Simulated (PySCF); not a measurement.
Spin-rotation constants: `c1(Cl)cccc2occc12`, C₈H₅ClO

Geometry:
| atom | x (Å) | y (Å) | z (Å) |
| --- | --- | --- | --- |
| Cl1 | -0.412 | 3.057 | 0.066 |
| C2 | -0.610 | 1.343 | 0.026 |
| C3 | -1.866 | 0.777 | 0.008 |
| C4 | -2.023 | -0.610 | -0.024 |
| C5 | -0.940 | -1.464 | -0.038 |
| C6 | 0.321 | -0.886 | -0.020 |
| O7 | 1.517 | -1.511 | -0.030 |
| C8 | 2.460 | -0.540 | -0.004 |
| C9 | 1.925 | 0.702 | 0.023 |
| C10 | 0.510 | 0.512 | 0.012 |
| H11 | -2.737 | 1.413 | 0.017 |
| H12 | -3.022 | -1.018 | -0.036 |
| H13 | -1.057 | -2.535 | -0.062 |
| H14 | 3.481 | -0.869 | -0.008 |
| H15 | 2.448 | 1.636 | 0.046 |

Computed, not measured: GIAO B97-2/pcSseg-1 magnetisability, rotational g tensor and spin-rotation constants, non-relativistic, gas phase (PySCF 2.14.0). Geometry: GFN2-xTB.

(1) Give the nuclear spin-rotation constants along the inertial axes (H = +C I·J) beside the isotropic shieldings.

Answers

(1) Rotational constants 1.8967, 1.1090, 0.6998 GHz. A star marks the isotopologue with that one atom substituted, in its own axes.
```csv
atom,isotope,Caa (kHz),Cbb (kHz),Ccc (kHz),mean (kHz),σ (ppm)
Cl1,35Cl,0.329,0.305,0.195,0.277,737.4
H11,1H,0.123,-0.065,-0.069,-0.003,24.3
H12,1H,-0.197,0.121,-0.067,-0.048,24.3
H13,1H,0.069,-0.036,-0.068,-0.012,24.3
H14,1H,-0.013,0.010,-0.069,-0.024,24.1
H15,1H,-0.089,0.058,-0.075,-0.035,24.6
C2,13C*,0.829,0.383,0.124,0.446,51.3
C3,13C*,0.831,0.389,0.091,0.437,60.3
C4,13C*,0.633,0.525,0.077,0.412,60.2
C5,13C*,0.719,0.410,0.075,0.402,73.9
C6,13C*,0.878,0.450,0.138,0.489,28.2
O7,17O*,-0.607,-0.389,-0.079,-0.358,76.7
C8,13C*,0.627,0.519,0.149,0.432,38.4
C9,13C*,0.552,0.472,0.092,0.372,76.2
C10,13C*,0.749,0.468,0.091,0.436,55.2
```
For the geometry as given, no vibrational averaging.

Run time: the PySCF run behind this (15 atoms in its input) took 64 s of wall time on one thread of Arm Neoverse N1, with a peak memory of 0.91 GiB. The host was shared, so the time is rough.
